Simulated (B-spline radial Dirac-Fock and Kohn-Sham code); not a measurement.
## Core and valence levels of Se³⁺

System: the Se³⁺ ion, [Ar] 3d10 4s2 4p1, inside a Watson sphere of charge -3 and radius 3 Å (a model of the Madelung potential; inside it an electron's potential energy is raised by 14.4 eV); nuclear rms radius 4.14 fm (A = 80).

Calculated with a radial finite-basis atomic code, using Dirac-Fock ΔSCF + Breit + QED. Correlation energy is missing from these numbers. Energies are counted from the vacuum level.

All terms are in eV, carry their sign (relaxation lowers the binding energy) and add up to the binding energy; ⟨r⟩ is the mean radius of the orbital in the initial state.

```
subshell  −ε (Koopmans)  relaxation   Gaunt  retardation    QED  binding energy  ⟨r⟩ (bohr)
       K        12767.7      -49.45  -19.68         1.33  -8.92         12691.0       0.044
      L1         1719.5      -23.85   -1.43         0.05  -0.97          1693.3       0.195
      L2         1538.3      -26.19   -2.69         0.29   0.11          1509.8       0.169
      L3         1496.1      -25.75   -1.89         0.32   0.02          1468.8       0.172
      M1          272.9       -5.76   -0.15         0.00  -0.15           266.9       0.571
      M2          209.1       -5.81   -0.31         0.03   0.02           203.0       0.581
      M3          202.8       -5.62   -0.19         0.04   0.01           197.1       0.591
      M4          93.18       -5.65   -0.02         0.00   0.02           87.52       0.619
      M5          92.22       -5.57    0.02         0.00   0.01           86.68       0.623
      N1          39.54       -0.36   -0.02         0.00  -0.02           39.15       1.670
    N2,3          27.63       -0.21   -0.02         0.00   0.00           27.41       1.911
```

For the deepest level, K (1s), the Breit terms make up -0.145 % of the binding energy, QED -0.070 % and orbital relaxation -0.390 %.
